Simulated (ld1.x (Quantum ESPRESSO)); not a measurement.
## PBEsol PAW dataset for protactinium, scalar-relativistic all-electron reference.

- Element: protactinium (Pa)
- Generator: ld1.x (Quantum ESPRESSO) 7.5
- Type: PAW
- Functional: PBEsol
- Relativity: scalar-relativistic
- Frozen core: [Xe] 4f14 5d10
- Valence charge: 13
- Reference configuration: 5f2 6s2 6p6 6d1 7s2 7p0
- Partial waves: 6s (bound): rcut 2.75, rcutus 3.15 bohr; 7s (bound): rcut 2.75, rcutus 3.15 bohr; 6p (bound): rcut 2.50, rcutus 2.70 bohr; 7p (bound, empty): rcut 2.50, rcutus 2.70 bohr; 6d (bound): rcut 2.30, rcutus 3.15 bohr; 6d channel at 0.15 Ry: rcut 2.30, rcutus 3.15 bohr; 5f (bound): rcut 0.90, rcutus 1.25 bohr; 5f channel at 1.35 Ry: rcut 0.90, rcutus 1.25 bohr
- Local potential: all-electron potential smoothed inside 2.05 bohr (lloc = -1)
- Core correction: Bessel-smoothed model core, default radius (core density twice the valence density)
- Augmentation charge: BESSEL, radius 0.95 bohr

All-electron outer shells of the reference configuration (PBEsol, scalar-relativistic, ld1.x):

```json
{"shell": "5p", "level (eV)": "-196.84", "outermost node (bohr)": "0.41", "outermost maximum (bohr)": "0.71"}
{"shell": "5d", "level (eV)": "-93.07", "outermost node (bohr)": "0.43", "outermost maximum (bohr)": "0.82"}
{"shell": "6s", "level (eV)": "-45.73", "outermost node (bohr)": "0.80", "outermost maximum (bohr)": "1.39"}
{"shell": "6p", "level (eV)": "-22.42", "outermost node (bohr)": "0.91", "outermost maximum (bohr)": "1.65"}
{"shell": "7s", "level (eV)": "-4.19", "outermost node (bohr)": "1.79", "outermost maximum (bohr)": "3.54"}
{"shell": "6d", "level (eV)": "-2.39", "outermost node (bohr)": "1.10", "outermost maximum (bohr)": "2.46"}
{"shell": "5f", "level (eV)": "-2.37", "outermost node (bohr)": "0.45", "outermost maximum (bohr)": "1.11"}
{"shell": "7p", "level (eV)": "-1.14", "outermost node (bohr)": "2.27", "outermost maximum (bohr)": "4.96"}
```

Task: Does this generation succeed?

Result: No. ld1.x (Quantum ESPRESSO) 7.5 stopped with "new_paw_hamiltonian: negative rho": the spherical valence density built from the smooth waves and the augmentation charge turned negative at some radius.

Run time: the run behind this lasted 0.29 s of wall time on one thread (processor not recorded).
